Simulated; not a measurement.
All-electron atom: the oganesson ion Og11+ in [Xe] 4f14 5d10 5f14 6s1 6p6 6d8 (not the ground configuration).

Method: scalar-relativistic Kohn-Sham, PBEsol, spin-polarised, spherical densities, finite nucleus; open shells are filled with parallel spins first (spin-orbit coupling, left out, can overturn this in heavy ions); Fermi nuclear charge, rms radius 6.14 fm (estimated from 0.836 A^(1/3) + 0.57 fm); computed with a radial shooting solver on a logarithmic mesh with Libxc functionals.

Energy parts (hartree):
part                        energy
total                  -54106.2970
kinetic                 75493.3895
electron-nucleus      -147016.8787
Hartree                 18155.3306
exchange-correlation     -738.1383

Orbitals (lengths in bohr, moments of r in powers of bohr; r(max) is where P^2 peaks; r(90%) holds 90 % of the orbital's charge):
orbital  occ.  eigenvalue (hartree)  r(90%)      <r^4>  <1/r>    r(max)
1s up       1             -8187.483  0.0170  4.366e-08  217.2  0.004490
1s down     1             -8187.474  0.0170  4.366e-08  217.2  0.004490
2s up       1             -1719.166  0.0591  5.096e-06  51.18   0.03069
2s down     1             -1719.155  0.0591  5.096e-06  51.18   0.03069
2p up       3             -1238.573  0.0640  7.050e-06  33.78   0.02960
2p down     3             -1238.563  0.0640  7.050e-06  33.78   0.02960
3s up       1             -471.7434   0.145  0.0001846  17.89   0.09000
3s down     1             -471.7357   0.145  0.0001846  17.89   0.09000
3p up       3             -344.5217   0.164  0.0003033  13.26    0.1006
3p down     3             -344.5143   0.164  0.0003033  13.26    0.1006
3d up       5             -275.9264   0.157  0.0002504  11.78   0.08393
3d down     5             -275.9173   0.157  0.0002504  11.78   0.08394
4s up       1             -143.2805   0.298   0.003419  7.769    0.2001
4s down     1             -143.2690   0.298   0.003418  7.769    0.2001
4p up       3             -102.2189   0.343   0.006022  6.067    0.2291
4p down     3             -102.2072   0.343   0.006021  6.067    0.2291
4d up       5             -76.19964   0.363   0.007366  5.390    0.2324
4d down     5             -76.18653   0.363   0.007365  5.390    0.2324
4f up       7             -53.15833   0.353   0.006462  5.008    0.1948
4f down     7             -53.14593   0.353   0.006460  5.009    0.1948
5s up       1             -44.05152   0.571    0.04718  3.705    0.3960
5s down     1             -44.03003   0.571    0.04716  3.705    0.3961
5p up       3             -30.15236   0.674    0.09121  2.944    0.4616
5p down     3             -30.12991   0.674    0.09103  2.944    0.4615
5d up       5             -20.44384   0.765     0.1494  2.527    0.5057
5d down     5             -20.41546   0.764     0.1488  2.529    0.5056
5f up       7             -11.70797   0.897     0.2770  2.131    0.5438
5f down     7             -11.66896   0.895     0.2743  2.135    0.5433
6s up       1             -14.07186    1.11     0.6686  1.763    0.7634
6s down     0             -14.00082    1.11     0.6657  1.767    0.7625
6p up       3              -9.88302    1.35      1.493  1.379    0.9227
6p down     3              -9.79866    1.36      1.494  1.380    0.9218
6d up       5              -6.82965    1.65      3.272  1.111     1.098
6d down     3              -6.74811    1.66      3.312  1.108     1.098

The highest occupied level is 6d down at -183.63 eV. The configuration is held as typed, so some empty levels lie below it. The spin density at the nucleus is 32631 e/bohr^3 (1s 94, 2s 5, 3s 22, 4s 13, 5s 6, 6s 32491). The electron density at the nucleus is 7.169e+07 e/bohr^3 (large components only). The density falls to 0.001 e/bohr^3 at r = 2.52 bohr. Spin moment in Bohr magnetons: 3. Summed over all electrons, <r^2> = 32.52 bohr^2, which gives a Langevin (diamagnetic) susceptibility term of -25.8 x 10^-6 cm^3/mol.

The run behind this took 0.38 s (wall time) on one thread (processor not recorded).
